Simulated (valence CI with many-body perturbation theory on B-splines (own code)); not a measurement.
**Rg5+: E2, M1 decay**

Computed by configuration interaction combined with many-body perturbation theory (CI+MBPT): six valence electrons over a frozen Dirac-Fock core [Rn] 5f14, radial functions for each j: 7 s, 7 p, 8 d, 6 f, 4 g, 1 h, with the one-electron correlation potential Σ1 (screened to all orders), the two-electron term Σ2, the three-electron term Σ3, Breit, model QED; selected single and double excitations, second order for the rest, scaled by the run's own slope (own B-spline code, finite nucleus).

No measured spectrum was set against this ion. As an estimate, terms of the open shell hold to 2 to 4 % of their energy, and close levels can change places; different configurations can be misplaced against each other by 1,000 to 8,000 cm⁻¹. Among the levels kept, up to 1300 cm⁻¹ of a level comes from second order outside the variational space, and about a tenth of that is noise between levels of different J, which matters for small intervals. Only levels of the ground parity were solved; by the run's estimate the other parity begins above the list, which can be wrong where configurations are misplaced. The start configuration was taken from a lighter ion of the sequence.

Lines 1 to 50 of 120 in falling wavelength, among levels below 61897 cm⁻¹, chosen from the decays that carry over 1 % of a level's rate. Wavelengths and rates use the calculated energies, so an error of 2000 cm⁻¹ moves a line at 48900 Å by 98 % and its rate by three times that or more. Electric multipoles are in the length gauge, E1 and E2 with the static RPA response of the core. S is in atomic units (e²a₀⁴ for E2 and M2, e²a₀⁶ for E3), for M1 in squared Bohr magnetons. Weak lines are less certain than strong ones. Lines between different terms over intervals too small for the method are left out, as are lines whose strength nearly cancels. Intervals below about 2000 cm⁻¹, as at the head of this list, are uncertain by tens of per cent. The highest levels of a list are the least certain.

Levels are named by their leading jj configuration (3d3/2^4 stands for four electrons in 3d with j = 3/2), which in mixed levels can hold well under half, so a name can repeat and another be missing. Letters in brackets count levels of one name in rising energy.

| λ vac (Å) | Upper | Lower | Type | A (s⁻¹) | S (a.u.) |
| --- | --- | --- | --- | --- | --- |
| 48900 | (6d3/2^3 6d5/2^3) J=6 | (6d3/2^3 6d5/2^3) J=5 | M1 | 5.21e-02 | 2.93e+00 |
| 20440 | (6d3/2^4 6d5/2^2) J=2 | (6d3/2^4 6d5/2^2) J=4 | E2 | 9.18e-05 | 1.46e+00 |
| 19660 | (6d3/2^3 6d5/2^3) J=1 [b] | (6d3/2^3 6d5/2^3) J=2 [b] | M1 | 1.97e+00 | 1.67e+00 |
| 14040 | (6d3/2^3 6d5/2^3) J=5 | (6d3/2^3 6d5/2^3) J=4 [a] | M1 | 3.29e+00 | 3.70e+00 |
| 12840 | (6d3/2^3 6d5/2^2 7s) J=4 | (6d3/2^3 6d5/2^3) J=3 [d] | M1 | 3.86e+00 | 2.73e+00 |
| 12200 | (6d3/2^3 6d5/2^3) J=3 [c] | (6d3/2^3 6d5/2^3) J=2 [b] | M1 | 6.51e+00 | 3.07e+00 |
| 11450 | (6d3/2^3 6d5/2^3) J=2 [a] | (6d3/2^4 6d5/2 7s) J=3 | M1 | 2.80e+00 | 7.78e-01 |
| 11290 | (6d3/2^3 6d5/2^3) J=1 [a] | (6d3/2^4 6d5/2^2) J=0 | M1 | 1.21e+01 | 1.94e+00 |
| 11270 | (6d3/2^3 6d5/2^3) J=3 [b] | (6d3/2^4 6d5/2 7s) J=3 | M1 | 1.71e+01 | 6.36e+00 |
| 11050 | (6d3/2^4 6d5/2^2) J=0 | (6d3/2^4 6d5/2^2) J=2 | E2 | 9.03e-03 | 1.33e+00 |
| 10420 | (6d3/2^3 6d5/2^3) J=3 [b] | (6d3/2^3 6d5/2^3) J=4 [a] | M1 | 3.81e+00 | 1.12e+00 |
| 9724 | (6d3/2^3 6d5/2^3) J=3 [c] | (6d3/2^3 6d5/2^3) J=3 [b] | M1 | 7.89e+00 | 1.88e+00 |
| 9155 | (6d3/2^3 6d5/2^3) J=2 [a] | (6d3/2^3 6d5/2^3) J=1 [a] | M1 | 1.71e+00 | 2.43e-01 |
| 9129 | (6d3/2^3 6d5/2^3) J=2 [b] | (6d3/2^4 6d5/2 7s) J=3 | M1 | 6.45e+00 | 9.10e-01 |
| 9002 | (6d3/2^3 6d5/2^3) J=4 [b] | (6d3/2^3 6d5/2^3) J=3 [b] | M1 | 3.89e+00 | 9.46e-01 |
| 8358 | (6d3/2^3 6d5/2^2 7s) J=2 | (6d3/2^2 6d5/2^4) J=2 [a] | M1 | 1.51e+01 | 1.63e+00 |
| 8228 | (6d3/2^3 6d5/2^2 7s) J=2 | (6d3/2^3 6d5/2^3) J=3 [c] | M1 | 5.18e+00 | 5.35e-01 |
| 7993 | (6d3/2^3 6d5/2^2 7s) J=4 | (6d3/2^3 6d5/2^3) J=4 [b] | M1 | 4.54e+00 | 7.74e-01 |
| 7914 | (6d3/2^2 6d5/2^4) J=3 [b] | (6d3/2^3 6d5/2^3) J=4 [b] | M1 | 2.10e+01 | 2.71e+00 |
| 7702 | (6d3/2^2 6d5/2^4) J=5 | (6d3/2^3 6d5/2^3) J=4 [b] | M1 | 1.88e+01 | 3.50e+00 |
| 7609 | (6d3/2^3 6d5/2^3) J=2 [b] | (6d3/2^3 6d5/2^3) J=1 [a] | M1 | 1.28e+01 | 1.05e+00 |
| 7498 | (6d3/2^3 6d5/2^2 7s) J=4 | (6d3/2^3 6d5/2^3) J=3 [c] | M1 | 2.72e+01 | 3.83e+00 |
| 7361 | (6d3/2^3 6d5/2^3) J=4 [b] | (6d3/2^3 6d5/2^3) J=5 | M1 | 5.36e+00 | 7.13e-01 |
| 7296 | (6d3/2^3 6d5/2^3) J=3 [a] | (6d3/2^4 6d5/2^2) J=2 | M1 | 3.19e+01 | 3.21e+00 |
| 6613 | (6d3/2^3 6d5/2^3) J=2 [a] | (6d3/2^3 6d5/2^3) J=3 [a] | M1 | 9.94e-01 | 5.33e-02 |
| 6315 | (6d3/2^3 6d5/2^3) J=3 [d] | (6d3/2^3 6d5/2^3) J=3 [b] | M1 | 5.48e+00 | 3.58e-01 |
| 6262 | (6d3/2^3 6d5/2^3) J=3 [d] | (6d3/2^3 6d5/2^3) J=2 [a] | M1 | 1.49e+01 | 9.49e-01 |
| 6131 | (6d3/2^2 6d5/2^4) J=2 [b] | (6d3/2^3 6d5/2^3) J=3 [b] | M1 | 1.38e+01 | 5.88e-01 |
| 5767 | (6d3/2^3 6d5/2^3) J=2 [b] | (6d3/2^3 6d5/2^3) J=3 [a] | M1 | 6.50e+00 | 2.31e-01 |
| 5585 | (6d3/2^3 6d5/2^3) J=1 [a] | (6d3/2^4 6d5/2^2) J=2 | M1 | 2.22e+02 | 4.30e+00 |
| 5486 | (6d3/2^3 6d5/2^3) J=1 [b] | (6d3/2^3 6d5/2^3) J=1 [a] | M1 | 2.91e+01 | 5.34e-01 |
| 5444 | (6d3/2^2 6d5/2^4) J=3 [a] | (6d3/2^3 6d5/2^3) J=2 [b] | M1 | 3.09e+01 | 1.29e+00 |
| 5377 | (6d3/2^3 6d5/2^3) J=3 [a] | (6d3/2^4 6d5/2^2) J=4 | M1 | 9.78e+01 | 3.94e+00 |
| 5221 | (6d3/2^3 6d5/2^3) J=3 [c] | (6d3/2^4 6d5/2 7s) J=3 | M1 | 1.63e+01 | 6.03e-01 |
| 5195 | (6d3/2^3 6d5/2^3) J=0 | (6d3/2^3 6d5/2^3) J=1 [a] | M1 | 5.87e+00 | 3.05e-02 |
| 5029 | (6d3/2^3 6d5/2^3) J=3 [c] | (6d3/2^3 6d5/2^3) J=4 [a] | M1 | 5.67e+00 | 1.87e-01 |
| 5005 | (6d3/2^3 6d5/2^3) J=4 [b] | (6d3/2^4 6d5/2 7s) J=3 | M1 | 4.36e+00 | 1.83e-01 |
| 4984 | (6d3/2^2 6d5/2^4) J=4 | (6d3/2^3 6d5/2^3) J=3 [b] | M1 | 1.50e+01 | 6.20e-01 |
| 4977 | (6d3/2^4 6d5/2 7s) J=3 | (6d3/2^4 6d5/2^2) J=2 | M1 | 1.32e+01 | 4.24e-01 |
| 4913 | (6d3/2^3 6d5/2^2 7s) J=2 | (6d3/2^3 6d5/2^3) J=2 [b] | M1 | 8.48e+01 | 1.86e+00 |
| 4889 | (6d3/2^2 6d5/2^4) J=3 [a] | (6d3/2^3 6d5/2^3) J=3 [b] | M1 | 1.19e+01 | 3.61e-01 |
| 4857 | (6d3/2^2 6d5/2^4) J=3 [a] | (6d3/2^3 6d5/2^3) J=2 [a] | M1 | 1.11e+01 | 3.29e-01 |
| 4829 | (6d3/2^3 6d5/2^3) J=4 [b] | (6d3/2^3 6d5/2^3) J=4 [a] | M1 | 1.12e+01 | 4.22e-01 |
| 4645 | (6d3/2^2 6d5/2^4) J=2 [a] | (6d3/2^3 6d5/2^3) J=1 [a] | M1 | 5.01e+01 | 9.31e-01 |
| 4457 | (6d3/2^3 6d5/2^2 7s) J=2 | (6d3/2^3 6d5/2^3) J=3 [b] | M1 | 1.59e+01 | 2.61e-01 |
| 4436 | (6d3/2^2 6d5/2^4) J=4 | (6d3/2^3 6d5/2^3) J=5 | M1 | 5.88e+01 | 1.71e+00 |
| 4430 | (6d3/2^3 6d5/2^2 7s) J=2 | (6d3/2^3 6d5/2^3) J=2 [a] | M1 | 1.54e+02 | 2.48e+00 |
| 4234 | (6d3/2^3 6d5/2^2 7s) J=4 | (6d3/2^3 6d5/2^3) J=3 [b] | M1 | 3.99e+00 | 1.01e-01 |
| 4211 | (6d3/2^2 6d5/2^4) J=3 [b] | (6d3/2^3 6d5/2^3) J=3 [b] | M1 | 1.19e+02 | 2.30e+00 |
| 4188 | (6d3/2^2 6d5/2^4) J=3 [b] | (6d3/2^3 6d5/2^3) J=2 [a] | M1 | 7.61e+01 | 1.45e+00 |

Cost: the run behind this took 37 min of wall time on one thread of Intel Xeon at 2.3 GHz. The host was shared, so the time is rough.
